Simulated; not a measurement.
Question: Lr29+, 74 electrons, occupied as [Xe] 4f14 5d6 (the NIST ground configuration). All-electron calculation, non-relativistic Kohn-Sham, LB94 model potential, spin-polarised, spherical densities, point nucleus; open shells are filled with parallel spins first (spin-orbit coupling, left out, can overturn this in heavy ions); relativity is left out, which matters for an element this heavy. Program: a radial shooting solver on a logarithmic mesh with Libxc functionals. Some entries of the table are withheld. Estimate them.

orbital,occ.,eigenvalue (Ry),<1/r> (bohr^-1),r(max) (bohr)
1s down,1,-9415.765,102.5,0.009744
1s up,1,-9415.758,102.5,0.009744
2s up,1,-1722.659,24.42,0.05253
2s down,1,-1722.595,24.42,0.05253
2p up,3,-1675.524,24.49,0.04059
2p down,3,-1675.489,24.49,0.04059
3s up,1,-495.7138,9.729,0.1409
3s down,1,-495.6922,9.728,0.1409
3p up,3,-471.9685,9.706,0.1317
3p down,3,-471.9342,9.705,0.1317
3d up,5,-427.4701,9.671,0.1020
3d down,5,-427.3954,9.671,0.1021
4s up,1,-175.4879,4.525,0.3022
4s down,1,-175.4547,4.520,0.3024
4p up,3,-164.0113,4.461,0.2978
4p down,3,-163.9720,4.457,0.2980
4d up,5,-142.4963,4.338,0.2836
4d down,5,-142.4478,4.335,0.2838
4f up,7,-112.4886,4.157,0.2338
4f down,7,-112.4467,4.155,0.2338
5s up,1,-80.53109,2.321,0.5861
5s down,1,-80.34185,2.331,0.5849
5p up,3,-75.46886,2.259,(1)
5p down,3,-75.26982,2.269,(2)
5d up,5,-66.24999,2.134,0.6111
5d down,1,-66.03965,2.144,0.6094
6s up,0,-46.96819,1.398,1.018
6s down,0,-46.79833,1.394,1.018
6p up,0,-44.50846,1.362,1.044
6p down,0,-44.34782,1.359,1.045

Answer: 
(1) 5p up r(max) (bohr): 0.5947
(2) 5p down r(max) (bohr): 0.5934

Timing: the calculation behind this needed 0.27 s on one thread (processor not recorded).
